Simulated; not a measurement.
Input (CCSD(T)/aug-cc-pV(D+d)Z):
A basis named .json is the Basis Set Exchange file of that set.

Input:
```yaml
crystal:
  periodic: [false, false, false]
  atoms:
    - {symbol: S, position_ang: [-0.99245769, 0.02474353, 0.46498964]}
    - {symbol: S, position_ang: [0.89364365, 0.03051785, -0.48028129]}
    - {symbol: H, position_ang: [1.58102472, -0.88418214, 0.24466650]}
basis:
  gaussian:
    orbitals: aug-cc-pV_D+d_Z.json
total_charge: -1
magnetization: {spin_polarized: false}
correlation: {method: ccsd_t, electrons: outside_noble_gas}
output: {forces: true}
```

Output:

```
Functional definition: HF
integrals: 0.05 GiB planned
708 factors; integrals over basis functions are off by at most 8.1e-4 eV
mean field: 0.18 GiB planned
mean field evaluation 1: about -21650.1352 eV, gradient 2.0e1 eV
mean field evaluation 2: about -21650.1793 eV, gradient 2.1e1 eV
mean field evaluation 4: about -21651.6227 eV, gradient 1.7e0 eV
mean field evaluation 8: about -21651.6486 eV, gradient 1.9e-1 eV
mean field evaluation 16: about -21651.2461 eV, gradient 1.1e1 eV
mean field evaluation 32: about -21651.6489 eV, gradient 4.8e-6 eV
mean field evaluation 64: about -21644.4629 eV, gradient 1.3e0 eV
mean field -21651.64890525 eV, -795.6834212533 hartree, gradient 4.8e-6 eV, S^2 0.000000; 1 other end points of the search recorded, 0 dependent functions left out
10 core orbitals not correlated
reference -21651.64890525 eV, -795.6834212533 hartree; 7, 7 occupied and 56, 56 virtual orbitals, 708 factors
densities: 0.20 GiB planned
second order -8.05343553 eV of doubles, -0.00000000 eV of singles
coupled cluster: 0.16 GiB planned
cycle   1  -8.58635950 eV  change   -5.3e-1 eV  update   7.5e-2
cycle   2  -8.82965285 eV  change   -2.4e-1 eV  update   2.3e-2
cycle   3  -8.87282216 eV  change   -4.3e-2 eV  update   9.9e-3
cycle   4  -8.87099263 eV  change    1.8e-3 eV  update   2.7e-3
cycle   5  -8.87013712 eV  change    8.6e-4 eV  update   1.2e-3
cycle   6  -8.86993612 eV  change    2.0e-4 eV  update   5.8e-4
cycle   7  -8.86995051 eV  change   -1.4e-5 eV  update   2.7e-4
cycle   8  -8.87002476 eV  change   -7.4e-5 eV  update   1.2e-4
cycle   9  -8.87004059 eV  change   -1.6e-5 eV  update   4.2e-5
cycle  10  -8.87002629 eV  change    1.4e-5 eV  update   1.9e-5
cycle  11  -8.87002806 eV  change   -1.8e-6 eV  update   7.8e-6
cycle  12  -8.87002993 eV  change   -1.9e-6 eV  update   3.5e-6
perturbative correction -0.35151948 eV, -0.0129181027 hartree
the calculation of the forces begins
Total energy: -21660.87045466 eV, -796.0223069436 hartree
Atom 0 at    -0.992458     0.024744     0.464990 Å, force    -0.302004    -0.018443     0.171793 eV/Å
Atom 1 at     0.893644     0.030518    -0.480281 Å, force     0.271126     0.107600    -0.260429 eV/Å
Atom 2 at     1.581025    -0.884182     0.244667 Å, force     0.030878    -0.089157     0.088636 eV/Å
Dipole moment:     0.519382    -0.112589    -0.127113 e Å
```
